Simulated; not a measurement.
Saddle point of CH₆Cl₃Si₂, doublet (SiCl₃ ([Cl][Si]([Cl])[Cl]) + CH₆Si ([CH3][SiH3]) → SiHCl₃ ([Cl][SiH]([Cl])[Cl]) + CH₅Si ([CH2][SiH3]); bonds formed: H1–Si4; bonds broken: H1–C2), PBE0-D4/def2-TZVP structure:

| atom | x (Å) | y (Å) | z (Å) |
| --- | --- | --- | --- |
| H1 | 0.3259 | -0.0067 | 0.6942 |
| C2 | -0.0011 | -1.3633 | -0.0747 |
| Si3 | -0.6971 | -0.7239 | -1.6665 |
| Si4 | 0.5970 | 1.3698 | 1.4474 |
| Cl5 | 2.3984 | 1.3303 | 2.4021 |
| Cl6 | -0.8778 | 1.7104 | 2.8132 |
| Cl7 | 0.5978 | 2.8730 | 0.0691 |
| H8 | 0.9995 | -1.7878 | -0.0467 |
| H9 | -0.6669 | -1.7798 | 0.6781 |
| H10 | 0.3625 | -0.0107 | -2.4253 |
| H11 | -1.8108 | 0.2185 | -1.3779 |
| H12 | -1.2273 | -1.8298 | -2.5130 |

Energies are electronic, without zero-point energy. Barriers and step energies count from the start structure reached by relaxing down the imaginary mode; all methods use the PBE0-D4 structures, on which another method's saddle can fall below an end. Program: an electronic-structure code. Basis: def2-TZVPP, with def2-QZVPP for the basis limit. Cores are frozen in the correlated methods; orbitals are unrestricted. B3LYP uses VWN-RPA correlation. Extrapolation: Hartree–Fock as exp(−7.88 √X), correlation as X^−2.97.

```tsv
method	barrier (kcal/mol)	step energy (kcal/mol)
SPW92	15.24	19.10
PBE-D4	17.40	16.50
BLYP-D4	17.16	14.76
r2SCAN-D4	17.45	12.49
B97M-V	?	12.14
PBE0-D4	?	13.95
B3LYP-D4	?	12.99
r2SCAN0-D4	18.54	11.45
BHLYP-D4	19.15	9.69
CAM-B3LYP-D4	19.16	11.82
wB97X-V	19.18	11.15
wB97M-V	19.80	11.27
B2PLYP	19.92	12.43
PBE-QIDH	20.20	12.33
RPA on PBE	21.52	12.00
HF	22.99	4.03
MP2	22.75	13.32
CCSD	20.54	9.95
CCSD(T)	20.11	11.15
```

Task: Fill in the withheld barriers. (Judge from chemistry; the value comes from the calculation.)

Result: By the calculation: B97M-V 18.19; PBE0-D4 18.57; B3LYP-D4 18.25 kcal/mol. Each is the energy of the saddle less that of the start structure, by the same method.

For comparison, the barrier by CCSD(T) at an estimated basis limit (MP2 extrapolated from triple and quadruple zeta, plus CCSD(T) − MP2 in triple zeta) is 19.63 kcal/mol.

The T1 diagnostic stays at or below 0.013. ⟨S²⟩ of the unrestricted Hartree–Fock references: 0.75 to 0.78 (a pure state has 0.75).

Radical steps of this kind take place in plasma deposition and etching.

Labels in which every atom is bracketed show which atoms are joined, not bond orders.

For scale, one of the runs: CCSD(T)/def2-TZVPP, 325 basis functions, launched by `dft run in.yaml --threads 4 --pin off --events-out ev --progress --plain --max-ram 66560MiB --backend cuda --devices 0, --max-vram 37GiB`. The run took 35 s on 4 CPU threads of an AMD EPYC 7R13 and a share of one NVIDIA H100 (shared host), with 0.87 GiB of host memory at its peak.
